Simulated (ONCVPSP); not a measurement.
Zn: ONCV pseudisation with PBE, scalar-relativistic reference atom.

- Element: Zn
- Generator: ONCVPSP 4.0.1
- Type: optimised norm-conserving Vanderbilt (ONCV)
- Functional: PBE
- Relativity: scalar-relativistic
- Frozen core: [Ne] 3s2
- Valence charge: 18
- Reference configuration: 3p6 3d10 4s1.5 4p0.5
- Partial waves: 4s: rc 2.15 bohr, ncon 3, nbas 7, qcut 3 1/bohr, 1 projector; 3p+4p: rc 1.20 bohr, ncon 3, nbas 8, qcut 9.1 1/bohr, 2 projectors; 3d: rc 0.85 bohr, ncon 4, nbas 9, qcut 16.8 1/bohr, 1 projector
- Local potential: polynomial inside 0.60 bohr (lpopt 3, dvloc0 0 Ha)
- Core correction: Teter function, fcfact 2.75, rcfact 1.5

All-electron outer shells of the reference configuration (PBE, scalar-relativistic, ld1.x):

```
shell  level (eV)  outermost node (bohr)  outermost maximum (bohr)
   2p    -1005.17                      –                      0.15
   3s     -130.43                   0.28                      0.59
   3p      -84.60                   0.25                      0.59
   3d      -11.31                      –                      0.57
   4s       -6.75                   0.85                      2.06
   4p       -1.66                   0.92                      2.96
```

Results:

```
Cutoffs needed             : 118 Ha and 132 Ha (the cutoffs (Ha) at which the residual kinetic energy of the hardest occupied pseudo-wave falls to 1 and 0.1 mHa per electron)
Ghost test                 : ghosts flagged at negative energy: s at -291.3 eV; no localised positive-energy state flagged; a true bound ghost makes a file unfit for plane-wave use
Configuration tests        : 1 of 4 tests not solved or not reliable
rms error of d²Exc/dni dnj : 2.50 mHa without and 1.62 mHa with the model core
```

Generation and tests took about 3.1 s on one core of a shared server CPU.
